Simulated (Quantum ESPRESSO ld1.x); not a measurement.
The nuclear charge of the uranium ion U+ is varied continuously with 91 electrons held in [Rn] 5f3 7s2. All-electron calculation, non-relativistic Kohn-Sham, LDA (Slater exchange, VWN5 correlation), spin-unpolarised, spherical densities, point nucleus; relativity is left out, which matters for an element this heavy. Program: ld1.x of Quantum ESPRESSO 7.5. By the Hellmann-Feynman theorem dE/dZ = E(electron-nucleus)/Z, the electronic potential at the nucleus.

Z,E (hartree),E(electron-nucleus)/Z (hartree),HOMO,e(HOMO) (eV),<r> HOMO (bohr)
91.5,-25328.6169,-656.738,7s,-5.940,4.439
92,-25658.1530,-661.405,7s,-8.984,4.102
92.5,-25990.0202,-666.062,7s,-12.336,3.838
93,-26324.2137,-670.711,7s,-15.965,3.622

The central difference of E at Z = 92 is -661.403 hartree, to compare with the third column; the second derivative is -9.32 hartree.

Cost: 4 timed runs behind this took 0.64 to 0.69 s of wall time each, on one thread (processor not recorded).
